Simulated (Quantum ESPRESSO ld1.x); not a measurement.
The run below uses ld1.x (Quantum ESPRESSO 7.5).

```
 &input
    zed=30.0,
    iswitch=1,
    rel=1,
    dft='PBESOL',
    config='[Ar] 3d7 4s0 4p0',
    verbosity='high',
    prefix='ld1',
    max_out_wfc=37,
    file_charge='ld1.rho',
 /
```

Command: `OMP_NUM_THREADS=1 ld1.x < ld1.in > ld1.out`

Output:

```
     Program LD1 v.7.5 starts

     --------------------------- All-electron run ----------------------------

     scalar relativistic calculation

     atomic number is 30.00
     dft =PBESOL   lsd =0 sic =0 latt =0  beta=0.20 tr2=1.0E-14
     Exchange-correlation= PBESOL
                           (   1   4  10   8   0   0   0)
     mesh =2001 r(mesh) =  99.36527 a.u. xmin = -8.00 dx = 0.00800
     1 Ry =  13.60569312 eV, c = 137.03599908

     n l     nl                  e(Ry)          e(Ha)          e(eV)
     1 0     1S 1( 2.00)    -706.526924748    -353.263462374  -9612.7885213
     2 0     2S 1( 2.00)     -92.191274162     -46.095637081  -1254.3261849
     2 1     2P 1( 6.00)     -80.877524478     -40.438762239  -1100.3947786
     3 0     3S 1( 2.00)     -16.198703033      -8.099351517   -220.3945825
     3 1     3P 1( 6.00)     -12.788723610      -6.394361805   -173.9994489
     3 2     3D 1( 7.00)      -7.229041630      -3.614520815    -98.3561220
     4 0     4S 1( 0.00)      -4.735986484      -2.367993242    -64.4363787
     4 1     4P 1( 0.00)      -3.888289961      -1.944144980    -52.9028800

     final scf error:  5.1E-15 reached in  36 iterations

     Etot =   -3573.314004 Ry,   -1786.657002 Ha,  -48617.413776 eV

     Ekin =    3630.469440 Ry,    1815.234720 Ha,   49395.053092 eV
     Encl =   -8442.035108 Ry,   -4221.017554 Ha, -114859.739019 eV
     Eh   =    1372.607505 Ry,     686.303752 Ha,   18675.276490 eV
     Exc  =    -134.355841 Ry,     -67.177920 Ha,   -1828.004340 eV

     normalization and overlap integrals

     s(1S/1S) =  1.000000  <r> =   0.0503  <r2> =    0.0034  r(max) =   0.0328
     s(1S/2S) = -0.004332
     s(1S/3S) = -0.001649
     s(1S/4S) = -0.000661
     s(2S/2S) =  1.000000  <r> =   0.2263  <r2> =    0.0604  r(max) =   0.1892
     s(2S/3S) = -0.000959
     s(2S/4S) = -0.000375
     s(2P/2P) =  1.000000  <r> =   0.1984  <r2> =    0.0482  r(max) =   0.1524
     s(2P/3P) = -0.000773
     s(2P/4P) = -0.000287
     s(3S/3S) =  1.000000  <r> =   0.6660  <r2> =    0.5100  r(max) =   0.5844
     s(3S/4S) = -0.000223
     s(3P/3P) =  1.000000  <r> =   0.6866  <r2> =    0.5517  r(max) =   0.5844
     s(3P/4P) = -0.000182
     s(3D/3D) =  1.000000  <r> =   0.7342  <r2> =    0.6643  r(max) =   0.5395
     s(4S/4S) =  1.000000  <r> =   1.7319  <r2> =    3.3710  r(max) =   1.5759
     s(4P/4P) =  1.000000  <r> =   1.9127  <r2> =    4.1283  r(max) =   1.7486

     ------------------------ End of All-electron run ------------------------
```

Run on one thread of a shared host, so times are rough (Intel(R) Xeon(R) Processor @ 2.60GHz): 0.61 s of CPU time, 0.65 s wall, 36 iterations on 2001 mesh points.
